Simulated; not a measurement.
A set of 12 reactions (group exchange), with CCSD(T)/CBS values in kJ/mol:

```
                                                                         reaction     ΔE
    `[SiH3][SnH2][SiH3]` + `ClCC(Cl)Cl` → `[SiH3][SnH2][CH2]Cl` + `[SiH3]C(Cl)Cl`   36.2
                          `B[SiH2][InH2]` + `COCOC` → `B[SiH2]COC` + `C[O][InH2]`    4.3
`O[SiH2][GeH2][OH]` + `C=C=C([SiH3])Cl` → `[OH][GeH2][SiH2][SiH3]` + `C=C=C(O)Cl`  161.8
                                              `BC#C` + `B1CN1` → `BB1CN1` + `C#C`   54.1
             `[CH3][AlH][S]C` + `O[CH](Cl)[GeH3]` → `C[S][AlH][GeH3]` + `CC(O)Cl`  -35.9
        `[SiH3][SiH2]Br` + `F[CH](F)[AlH2]` → `F[CH]([AlH2])[SiH2][SiH3]` + `FBr`  287.5
                                `CSC(=N)BO` + `CS[SiH3]` → `OBCS[SiH3]` + `CSC=N`    7.0
                          `C#CB[SiH2]C` + `F/C=C/F` → `C[SiH2]/C(F)=C\F` + `BC#C`  -18.1
            `C=C([SiH3])[SiH2][SiH3]` + SiH₄ → `[SiH3][SiH2][SiH3]` + `C=C[SiH3]`   -2.2
                     `C[CH](S)[SbH2]` + `[F][ZnH]` → `C[CH](S)[Zn][F]` + `[SbH3]`    7.4
                    `CB([SiH3])Cl` + `OC(O)(F)Cl` → `CB(F)[SiH3]` + `OC(O)(Cl)Cl`  -13.7
                    `[CH3][GeH]([F])[F]` + `CCOCC` → `CC[O][GeH]([F])[F]` + `CCC`  -66.5
```

Gas-phase electronic energies from the program, PBE0-D4/def2-TZVP geometries. CCSD(T)/CBS adds triple-zeta CCSD(T) − MP2 to the extrapolated MP2 energy (def2 sets, frozen cores). This one scheme is used for every species. Double bonds are as drawn, so ΔE can hold a change between cis and trans. DFT in def2-TZVPP. def2 core potentials past Kr. For Br, Ge, In, Sb, Sn outer-core shells are correlated without core-valence functions, which leaves a few kJ/mol of doubt a bond. Scalar relativity is left out up to krypton. One conformer a species, not always the lowest. Close contacts that the SMILES don't draw, and that count in the energies: Al···F 1.96 Å in `F[CH](F)[AlH2]`.

Give the mean, mean absolute and largest difference (level minus CCSD(T)/CBS, kJ/mol) for: r2SCAN-D4, PBE0-D4, B2PLYP, PBE0, HF/def2-TZVPP, MP2/def2-TZVPP, SCS-MP2/def2-TZVPP, CCSD/def2-TZVPP, CCSD(T)/def2-TZVPP, HF/def2-QZVPP, MP2/def2-QZVPP, SCS-MP2/def2-QZVPP, HF/CBS(def2), CCSD/CBS(def2). (Estimate.)

The program gave:
```
             level  mean  mean absolute  largest
         r2SCAN-D4   0.5            6.3    -16.9
           PBE0-D4  -0.5            9.6    -26.8
            B2PLYP  -1.0            2.1     -7.2
              PBE0  -1.1           10.0    -26.6
     HF/def2-TZVPP  -1.0           12.7    -44.8
    MP2/def2-TZVPP   3.2            5.2     10.7
SCS-MP2/def2-TZVPP   0.7            4.4     10.3
   CCSD/def2-TZVPP  -0.6            2.1      5.2
CCSD(T)/def2-TZVPP   0.0            2.2      5.9
     HF/def2-QZVPP  -1.5           12.7    -47.4
    MP2/def2-QZVPP   3.0            5.5     13.5
SCS-MP2/def2-QZVPP   0.6            5.6     14.1
      HF/CBS(def2)  -1.6           12.7    -47.8
    CCSD/CBS(def2)  -0.6            2.1     -8.6
```

The largest T1 diagnostic in the set is 0.018, for `[F][ZnH]` (customary mark 0.02).

CCSD(T)/CBS is a level of theory with its own doubt, and the functionals carry their triple-zeta basis error, so these figures describe this set and don't rank the functionals.

Wall times of runs on species here (2 to 15 atoms): PBE0-D4/def2-TZVPP single point (47 runs), 0.35 to 17 s each on 2 to 4 threads, plus one NVIDIA H100 GPU for 2 of the runs; r2SCAN-D4/def2-TZVPP single point (47 runs), 0.65 to 19 s each on 2 to 4 threads, plus one NVIDIA H100 GPU for 2 of the runs; CCSD(T)/def2-QZVPP single point (5 runs), 3.2 s to 8.6 min each on 2 threads, plus one NVIDIA H100 GPU for one of the runs; PBE0-D4/def2-TZVP relaxation (47 runs), 1.9 s to 4.2 min each on 2 to 4 threads, plus one NVIDIA H100 GPU for 3 of the runs; CCSD(T)/def2-TZVPP single point (45 runs), 1 s to 5.5 min each on 2 to 4 threads, plus one NVIDIA H100 GPU for 2 of the runs; PBE0-D4/def2-TZVP vibrational analysis (36 runs), 3.5 s to 7.9 min each on 2 to 4 threads, plus one NVIDIA H100 GPU for one of the runs. They ran on various AMD EPYC, Arm Neoverse and Intel Xeon processors (where recorded). Some hosts and some GPUs were shared with other jobs. The program was a development build.
